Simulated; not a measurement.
All-electron atom: Ge in [Ar] 3d10 4s2 4p(up 1.25, down 0.75) (fractional occupations, a model configuration). All-electron calculation, non-relativistic Kohn-Sham, BLYP, spin-polarised, spherical densities, point nucleus. Program: a radial shooting solver on a logarithmic mesh with Libxc functionals.

Unscreened Slater integrals over Kohn-Sham orbitals (hartree). They are taken over the spin-up orbitals.

F0(4p,4p): 0.31412
F2(4p,4p): 0.15805
F0(4p,4s): 0.35649
G1(4p,4s): 0.22220
F0(4p,3d): 0.42009
F2(4p,3d): 0.072424
G1(4p,3d): 0.025979
G3(4p,3d): 0.022142
F0(4s,4s): 0.42164
F0(4s,3d): 0.54296
G2(4s,3d): 0.048708
F0(3d,3d): 1.2646
F2(3d,3d): 0.58845
F4(3d,3d): 0.36679

Derived for the open shells (J is the average intra-shell exchange parameter used in DFT+U). 4p: J = F2/5 = 0.03161 hartree; in LS coupling 1D lies 6 F2/25 = 0.03793 hartree above 3P.

Cost: the calculation behind this needed 0.12 s of wall time on one thread (processor not recorded).
